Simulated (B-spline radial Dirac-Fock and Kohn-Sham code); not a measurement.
# Form factor and incoherent scattering function of Md²⁸⁺

System: mendelevium as Md²⁸⁺, configuration 1s2 2s2 2p6 3s2 3p6 3d10 4s2 4p6 4d10 4f14 5s2 5p6 5d5.

Model: relativistic Hartree-Fock (Dirac-Fock) wave functions, averaged over the configuration. Program: a radial atomic solver. f₀ is the Fourier transform of the spherical electron density, S the Waller-Hartree incoherent function, and s = sin θ/λ.

| s (Å⁻¹) | f₀ | S |
| --- | --- | --- |
| 0 | 73.000 | 0.000 |
| 0.05 | 72.836 | 0.135 |
| 0.1 | 72.350 | 0.533 |
| 0.15 | 71.553 | 1.175 |
| 0.2 | 70.467 | 2.030 |
| 0.25 | 69.118 | 3.062 |
| 0.3 | 67.539 | 4.230 |
| 0.35 | 65.767 | 5.495 |
| 0.4 | 63.839 | 6.821 |
| 0.45 | 61.796 | 8.178 |
| 0.5 | 59.674 | 9.544 |
| 0.6 | 55.339 | 12.248 |
| 0.7 | 51.076 | 14.869 |
| 0.8 | 47.058 | 17.395 |
| 0.9 | 43.381 | 19.821 |
| 1 | 40.077 | 22.132 |
| 1.1 | 37.134 | 24.306 |
| 1.2 | 34.513 | 26.326 |
| 1.4 | 30.041 | 29.907 |
| 1.6 | 26.333 | 32.984 |
| 1.8 | 23.209 | 35.732 |
| 2 | 20.605 | 38.269 |
| 2.5 | 16.119 | 43.963 |
| 3 | 13.634 | 48.809 |
| 3.5 | 11.937 | 52.703 |
| 4 | 10.411 | 55.691 |
| 5 | 7.726 | 59.856 |
| 6 | 5.990 | 62.717 |

f₀ starts at the number of electrons, 73, and has fallen to half at s ≈ 1.12 Å⁻¹. The sum of ⟨r²⟩ over the electrons is 8.897 bohr².

Values without a named source are computed, but for edge energies of neutral atoms, which are taken from tables.
